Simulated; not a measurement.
Gas-phase electronic energies from the program, PBE0-D4/def2-TZVP geometries. CBS: MP2 limit from def2 TZ/QZ plus the TZ coupled-cluster correction, frozen cores. Functionals use def2-TZVPP. def2 core potentials past Kr. For Ge, In outer-core shells are correlated without core-valence functions, which leaves a few kJ/mol of doubt a bond. Scalar relativity is left out up to krypton. Each species was taken in one conformer, which may not be the lowest.

Consider the redistribution: `[NH2][GeH]` + `C[CH2][In]([F])[F]` → `C[CH2][GeH]` + `[NH2][In]([F])[F]`.

(1) Is it downhill or uphill in electronic energy at CCSD(T)/CBS, and by how much? (Estimate.)

(2) What do these levels give: ωB97M-V, BHLYP, RPA@PBE/def2-TZVPP, CCSD/def2-SVP, HF/def2-TZVPP, HF/CBS(def2)? (Best estimate.)

Largest T1 diagnostic among the species: 0.016.

## Answers

(1) Computed: Uphill: ΔE = +87.8 kJ/mol.

(2) The calculation gave: ωB97M-V 91.4, BHLYP 92.1, RPA@PBE/def2-TZVPP 87.8, CCSD/def2-SVP 90.3, HF/def2-TZVPP 81.4, HF/CBS(def2) 81.3 kJ/mol.

From PBE to PBE0 (25 % exact exchange), in def2-TZVPP and without D4, ΔE moves by −5.0 kJ/mol. In def2-TZVPP, CCSD(T) changes the Hartree–Fock value by +6.6 kJ/mol (the triples alone add +1.7 kJ/mol) and MP2 changes it by +10.3 kJ/mol.

Wall-clock times of runs on species here (5 to 10 atoms): PBE0-D4/def2-TZVPP single point (4 runs), 0.75 to 2.9 s each; PBE0-D4/def2-TZVP vibrational analysis (4 runs), 20 s to 2.6 min each. They ran on 2 to 4 threads of AMD EPYC 9R45 or Arm Neoverse V1 (where recorded). Some hosts were shared, so the times are rough. The program was a development build.
